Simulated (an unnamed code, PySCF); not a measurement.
Molecule: methoxy(dimethyl)borane, C3H9BO, charge 0, multiplicity 1. 
Geometry from a B3LYP-D3(BJ)/def2-TZVP (unnamed code) optimisation:
SMILES: O(C)B(C)C
```xyz
14

C      1.7105    -0.9616    -0.0297
O      0.9222     0.1514     0.3700
B     -0.3942     0.2818     0.0415
C     -1.1348    -0.8163    -0.8191
C     -1.1212     1.5735     0.5636
H      1.3128    -1.8943     0.3768
H      1.7565    -1.0442    -1.1180
H      2.7167    -0.8077     0.3567
H     -2.1815    -0.5736    -1.0038
H     -1.1018    -1.7949    -0.3275
H     -0.6486    -0.9554    -1.7909
H     -1.9841     1.3027     1.1819
H     -1.5321     2.1455    -0.2755
H     -0.4715     2.2292     1.1442
```
Charge 0, spin multiplicity 1.

PBE beside other levels, property by property. Correlated levels leave the core frozen unless marked. UHF or UKS for open shells. Spin-orbit coupling is left out. Non-relativistic. CBS(X,Y): correlation extrapolated as X^-3; Hartree-Fock from the larger set. Rows marked 298 K are enthalpies with B3LYP-D3(BJ) harmonic zero-point and thermal terms. Atomisation energies are electronic, to ground-state atoms; the column to compare with has the core term from cc-pwCVTZ added, other frozen-core levels have none. Frequencies are from the unnamed code or PySCF. The coupled-cluster column (unnamed code) is a level with limits of its own: CCSD(T)/CBS(cc-pVTZ,cc-pVQZ).

```csv
property,B3LYP-D3(BJ)/def2-TZVPD (unnamed code + dftd3),HSE06/def2-TZVPD (unnamed code),CCSD(T)/cc-pVDZ (unnamed code),coupled cluster
"proton affinity at O, enthalpy at 298 K, to C[OH+]B(C)C (kcal/mol)",191.5,190.9,192.1,190.4
"C-H bond dissociation enthalpy, 298 K, to [CH2]B(C)OC + H atom (kcal/mol)",95.1,93.7,92.9,97.6
atomisation energy (kcal/mol),1332.2,1331.0,1238.3,1332.2
"B-C bond dissociation enthalpy, 298 K, to C[B]OC + [CH3] (CH3) (kcal/mol)",97.9,98.1,99.3,102.5
"C-O bond dissociation enthalpy, 298 K, to CB(C)[O] + [CH3] (CH3) (kcal/mol)",72.4,74.2,73.2,80.3
"C-H bond dissociation enthalpy, 298 K, to [CH2]OB(C)C + H atom (kcal/mol)",94.4,92.3,93.7,97.7
```

What does PBE/def2-TZVPD (unnamed code) give for each property, and on which side of coupled cluster does it fall?


- proton affinity at O, enthalpy at 298 K, to C[OH+]B(C)C: PBE lies 1.2 kcal/mol below coupled cluster; PBE gives 189.2 kcal/mol.
- C-H bond dissociation enthalpy, 298 K, to [CH2]B(C)OC + H atom: PBE lies 4.1 kcal/mol below coupled cluster; PBE gives 93.5 kcal/mol.
- atomisation energy: PBE lies 13.7 kcal/mol above coupled cluster; PBE gives 1345.9 kcal/mol.
- B-C bond dissociation enthalpy, 298 K, to C[B]OC + [CH3] (CH3): PBE lies 4.7 kcal/mol below coupled cluster; PBE gives 97.8 kcal/mol.
- C-O bond dissociation enthalpy, 298 K, to CB(C)[O] + [CH3] (CH3): PBE lies 8.4 kcal/mol below coupled cluster; PBE gives 71.9 kcal/mol.
- C-H bond dissociation enthalpy, 298 K, to [CH2]OB(C)C + H atom: PBE lies 6.1 kcal/mol below coupled cluster; PBE gives 91.6 kcal/mol.
